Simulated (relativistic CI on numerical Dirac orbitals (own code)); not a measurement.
## Fm2+: 5f valence photoemission

Computed with this model: Dirac-Coulomb-Breit CI, separate exchange-only KLI orbitals for each configuration, model QED (radiative potential, 1s self-energy scaled to tabulated hydrogen-like ionisation energies), valence Slater integrals scaled by 0.8, multiplet model of photoemission in the sudden approximation; configurations [Rn] 5f12 → [Rn] 5f11; 300 K; Lorentzian 0.14 eV and Gaussian 0.3 eV FWHM. Energies are those of the free ion, without screening or charge transfer. The energies are binding energies and can lie tens of eV above those of solids. S is read from ⟨S²⟩ = S(S + 1).

Field parameters in Wybourne normalisation; cubic f-shell fields have B⁴₄ = √(5/14) B⁴₀ and B⁶₄ = −√(7/2) B⁶₀. The field is a parameter set, without covalency.

free ion: ground-state S = 0.98, centroid 23.47 eV. Peaks (eV, height): 21.1 (100), 22.5 (66), 23.9 (47), 24.4 (78), 25.1 (20), 25.7 (72).

D3h, B20 = 1180, B40 = -550, B60 = -940, B66 = 760 cm⁻¹: ground-state S = 0.98, centroid 23.47 eV. Peaks (eV, height): 21.1 (100), 22.5 (67), 23.9 (50), 24.4 (78), 25.2 (21), 25.7 (74).

D3d, B20 = 2270, B40 = -60, B43 = 2580, B60 = 910, B63 = 840, B66 = -770 cm⁻¹: ground-state S = 0.98, centroid 23.48 eV. Peaks (eV, height): 21.2 (100), 22.6 (62), 23.9 (48), 24.4 (69), 25.2 (21), 25.8 (64).

Oh, B40 = 3080, B60 = 830 cm⁻¹: ground-state S = 0.98, centroid 23.47 eV. Peaks (eV, height): 21.2 (100), 22.5 (67), 23.9 (49), 24.4 (76), 25.2 (21), 25.8 (67).

D3d, B20 = 3640, B40 = -2390, B43 = -2900, B60 = -250, B63 = -200, B66 = 360 cm⁻¹: ground-state S = 0.98, centroid 23.48 eV. Peaks (eV, height): 21.2 (100), 22.6 (61), 24.0 (51), 24.5 (65), 25.8 (62).

Strongest unbroadened transitions for free ion:

| Energy (eV) | Relative strength |
| --- | --- |
| 21.12 | 100.0 |
| 22.21 | 20.4 |
| 22.45 | 46.8 |
| 22.70 | 32.1 |
| 23.60 | 4.1 |
| 23.75 | 11.6 |
| 23.88 | 28.2 |
| 23.97 | 5.4 |
| 24.34 | 16.5 |
| 24.38 | 45.4 |
| 24.56 | 22.7 |
| 25.01 | 5.3 |
| 25.05 | 4.7 |
| 25.23 | 7.7 |
| 25.64 | 19.1 |
| 25.65 | 4.4 |
| 25.76 | 51.5 |
| 27.72 | 3.8 |
